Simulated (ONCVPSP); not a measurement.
# PBE ONCV dataset for thorium (Th), scalar-relativistic all-electron reference.

```
Element                 : thorium
Generator               : ONCVPSP 4.0.1
Type                    : optimised norm-conserving Vanderbilt (ONCV)
Functional              : PBE
Relativity              : scalar-relativistic
Frozen core             : [Xe] 4f14 5d10
Valence charge          : 12
Reference configuration : 6s2 6p6 6d2 7s1 (charge +1)
Partial waves           : 6s+7s: rc 2.55 bohr, ncon 4, nbas 7, qcut 4.7 1/bohr, 2 projectors; 6p: rc 1.85 bohr, ncon 4, nbas 7, qcut 5.2 1/bohr, 1 projector; 6d: rc 3.55 bohr, ncon 4, nbas 8, qcut 5.1 1/bohr, 1 projector; f scattering state at 0.03 Ha: rc 2.65 bohr, ncon 3, nbas 6, qcut 3.7 1/bohr, 2 projectors, debl 1.9 Ha
Local potential         : polynomial inside 1.80 bohr (lpopt 5, dvloc0 0 Ha)
Core correction         : Teter function fitted to the true core (icmod 2), fcfact 0.5
```

In the f channel the program set the typed energies aside and used -0.360, 1.540 Ha.

All-electron outer shells of the reference configuration (PBE, scalar-relativistic, ld1.x):

```tsv
shell	level (eV)	outermost node (bohr)	outermost maximum (bohr)
6s	-51.90	0.81	1.42
6p	-29.33	0.93	1.67
7s	-9.46	1.81	3.40
6d	-8.65	1.12	2.37
```

**Question.** Does the generator finish with these settings?

**Answer.** Yes, a potential is produced and its reference levels are reproduced.

**Question.** Estimate the cutoffs (Ha) at which the residual kinetic energy of the hardest occupied pseudo-wave falls to 1 and 0.1 mHa per electron.

**Answer.** 13 Ha and 24 Ha. The cutoffs count occupied waves only; projector 2 of the f channel, the hardest unoccupied one, needs 41 Ha at the loose tolerance.

**Question.** Does the potential have ghost states?

**Answer.** No bound ghost flagged; GHOST(+) flagged for s at 31.8 eV.

**Question.** Which valence shell sets the plane-wave cutoff?

**Answer.** 6p: 13 Ha for 1 mHa per electron, against 8 Ha for 7s.

**Question.** Tests: 6s2 6p6 6d2 7s2; 6s2 6p6 6d2 7s0; 6s2 6p6 6d1 7s0; 5f1 6s2 6p6 6d2 7s0. Which has the largest error in its energy relative to the reference configuration, and how large is it?

**Answer.** 5f1 6s2 6p6 6d2 7s0, with +555 meV (all-electron minus pseudo) on +1.07 eV.

Run time: the ONCVPSP run behind this needed 7.2 s (wall time) on one thread (processor not recorded).
